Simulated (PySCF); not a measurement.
Level dependence for SMILES F[Te@OH21](F)(F)(F)(F)F, F$_{6}$Te

Geometry (Å), atoms numbered from 1 in this order:
```xyz
7

F    -0.606   -1.499   -0.961
Te    0.005   -0.004   -0.007
F     1.724   -0.753    0.066
F     0.615    1.490    0.947
F    -1.711    0.749   -0.080
F    -0.434   -0.855    1.606
F     0.443    0.843   -1.622
```

Two-component X2C with spin–orbit coupling, PySCF, PBE0-D3(BJ)/def2-SVP geometry. At PBE0/pcSseg-1 (x2c-TZVPall-2c with free s on Te), spin–orbit X2C: σ(Te, atom 2), ppm = 3251; σ(F1), ppm = 135.8.

Problem. How do these values move with PBE/pcJ-1 (dyall-v2z on Te), spin–orbit X2C; PBE0/pcJ-2 (dyall-v3z on Te), spin–orbit X2C?

Solution. 
```
                                       level  σ(Te, atom 2), ppm  σ(F1), ppm  basis functions
 PBE/pcJ-1 (dyall-v2z on Te), spin–orbit X2C                3057        92.0              283
PBE0/pcJ-2 (dyall-v3z on Te), spin–orbit X2C                3317       157.2              479
```

σ(Te, atom 2), ppm: from 3057 (PBE/pcJ-1 (dyall-v2z on Te), spin–orbit X2C) to 3317 (PBE0/pcJ-2 (dyall-v3z on Te), spin–orbit X2C). σ(F1), ppm: from 92.0 (PBE/pcJ-1 (dyall-v2z on Te), spin–orbit X2C) to 157.2 (PBE0/pcJ-2 (dyall-v3z on Te), spin–orbit X2C).

Cost: 3 timed runs behind this (inputs of 7 atoms) took 75 s to 9.6 min of wall time each, on 1 to 2 threads of various AMD EPYC and Arm Neoverse processors. Among them: PBE/pcJ-1 Te:dyall-v2z NMR shielding, 75 s on one thread; PBE0/pcJ-2 Te:dyall-v3z NMR shielding, 9.6 min on 2 threads. This isn't a like-for-like benchmark. The hosts were shared, so the times are rough.
